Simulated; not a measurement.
Species: the rhenium ion Re4+. Configuration: [Xe] 4f14 5d2.75 5f0.25 (fractional occupations, a model configuration).

Method: scalar-relativistic Kohn-Sham, r2SCAN, spin-unpolarised, spherical densities, finite nucleus; meta-GGA in the generalised Kohn-Sham scheme; Fermi nuclear charge, rms radius 5.3698 fm; computed with a radial shooting solver on a logarithmic mesh with Libxc functionals.

Energy parts (hartree):
total: -16687.6052
kinetic: 18435.6788
electron-nucleus: -41183.1621
Hartree: 6389.3567
exchange-correlation: -329.4786

Orbitals (lengths in bohr, moments of r in powers of bohr):
orbital  occ.  eigenvalue (hartree)      <r^2>
1s          2             -2637.794  0.0004481
2s          2             -459.7494   0.006875
2p          6             -401.3754   0.005709
3s          2             -108.1340    0.04448
3p          6             -90.83988    0.04534
3d         10             -71.19162    0.03766
4s          2             -24.13942     0.2191
4p          6             -18.44206     0.2494
4d         10             -11.25398     0.2893
4f         14              -3.28670     0.4132
5s          2              -4.89313      1.189
5p          6              -3.43839      1.570
5d       2.75              -1.72588      2.839
5f       0.25              -0.64365      13.30
6s          0              -1.44911      6.387
6p          0              -1.11160      9.097

The highest occupied level is 5f at -17.515 eV. The configuration is held as typed, so some empty levels lie below it. The density falls to 0.001 e/bohr^3 at r = 3.38 bohr.

Run time: the run behind this took 0.19 s (wall time) on one thread (processor not recorded).
